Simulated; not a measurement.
Relaxation path of [SiH2(Me)2]+ (intended: bonds 6 C–H, 2 C–Si, 2 H–Si) (all coordinates scaled by 0.88). Method: PBE/def2-TZVP, unrestricted as run.

```xyz
11

Si     0.0450    -0.5102    -0.4382
C      1.2932     0.5229    -0.0295
C     -1.3319    -0.0833     0.4069
H      0.3748    -1.7251    -0.1422
H     -0.1847    -0.4297    -1.7081
H      1.0801     1.4310    -0.2403
H      2.0934     0.2984    -0.5012
H      1.4895     0.4830     0.9055
H     -2.0614    -0.6612     0.1895
H     -1.6036     0.8111     0.2058
H     -1.1943    -0.1368     1.3517
```
Charge +1, spin multiplicity 2.

Energy above the end point at the optimiser's evaluations (trial steps that it rejected included):

(evaluation, kcal/mol): (1, 135.66); (2, 28.45); (3, 6.36); (4, 4.12); (5, 7.72); (6, 1.90); (7, 1.24); (8, 0.43); (9, 0.12); (10, 0.02); (11, 0.01); (12, 0.00); (13, 0.02); (14, 0.00); (15, 0.00); (16, 0.00); (17, 0.00)

Distances along the way (Å):

```csv
evaluation,Si1–C3,Si1–C2,Si1–H5
1,1.67,1.67,1.29
4,1.92,1.92,1.51
7,2.01,2.01,1.48
10,1.96,1.96,1.48
13,1.96,1.96,1.48
17,1.96,1.96,1.48
```

Outcome: the intended bonds are there; minimum (C2v). <S²> = 0.75.
